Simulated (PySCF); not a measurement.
Lewis adducts of In(F)3. Gas-phase values, no solvent. One relaxed conformer stands for each flexible species; it need not be the lowest. Strings in code marks are SMILES.

The four lowest singlet excitations (Tamm–Dancoff). Computed with PBE0-D4/def2-TZVP // PBE0-D4/def2-SVP run with PySCF. Excitations are Tamm–Dancoff values on a coarser integration grid. The basis has no diffuse functions, so Rydberg states are missing or too high.

| state | energy (eV) | wavelength (nm) | oscillator strength |
|---|---|---|---|
| S1 | 6.67 | 186 | 0.013 |
| S2 | 6.67 | 186 | 0.012 |
| S3 | 6.68 | 186 | 0.000 |
| S4 | 6.75 | 184 | 0.047 |

Problem. Name which member gives these states.
(A) [In(F)3(H2O)]
(B) [In(F)3(CH3CN)]
(C) [In(F)3(pyridine)]
(D) [In(F)3(O(CH3)2)]

Solution. B, [In(F)3(CH3CN)]
